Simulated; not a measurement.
Values are calculated unless marked as measured or tabulated.
Neutral mendelevium, 101 electrons, occupied as [Rn] 5f13 7s2. Code: a radial shooting solver on a logarithmic mesh with Libxc functionals. Model: Dirac Kohn-Sham, BLYP, spin-unpolarised, spherical densities, finite nucleus; open shells are shared between the two j in proportion to 2j + 1; Fermi nuclear charge, rms radius 5.89 fm (estimated from 0.836 A^(1/3) + 0.57 fm).

Normalised radial functions P(r) = r R(r) (large component), r in bohr:

r	5d5/2	5f7/2	7s1/2
0.002642	0.0004	0.0000	0.0389
0.004373	0.0016	0.0000	0.0413
0.007182	0.0061	0.0001	0.0331
0.01189	0.0226	0.0004	0.0061
0.01968	0.0759	0.0024	-0.0371
0.03257	0.2151	0.0128	-0.0601
0.05349	0.4503	0.0568	-0.0030
0.08855	0.5325	0.1978	0.0836
0.1466	-0.0837	0.4519	-0.0172
0.2407	-0.7816	0.4957	-0.1025
0.3984	0.2145	-0.1502	0.1418
0.6595	1.3621	-0.9378	-0.0314
1.092	0.7043	-0.8960	-0.2414
1.793	0.0974	-0.4505	0.2178
2.968	0.0026	-0.1495	0.5740
4.912	0.0000	-0.0340	0.3945
8.067	0.0000	-0.0043	0.1022
13.35	0.0000	-0.0002	0.0069

5d5/2: eigenvalue -134.48 eV, 2 radial nodes at r = 0.140, 0.374 bohr, <r> = 0.742 bohr, 90 % of the charge inside 1.08 bohr. 5f7/2: eigenvalue -4.094 eV, 1 radial node at r = 0.366 bohr, <r> = 1.12 bohr, 90 % of the charge inside 1.83 bohr. 7s1/2: eigenvalue -4.023 eV, 6 radial nodes at r = 0.0129, 0.0543, 0.140, 0.304, 0.635, 1.48 bohr, <r> = 3.80 bohr, 90 % of the charge inside 5.68 bohr.

The calculation behind this needed 0.2 s of wall time on one thread (processor not recorded).
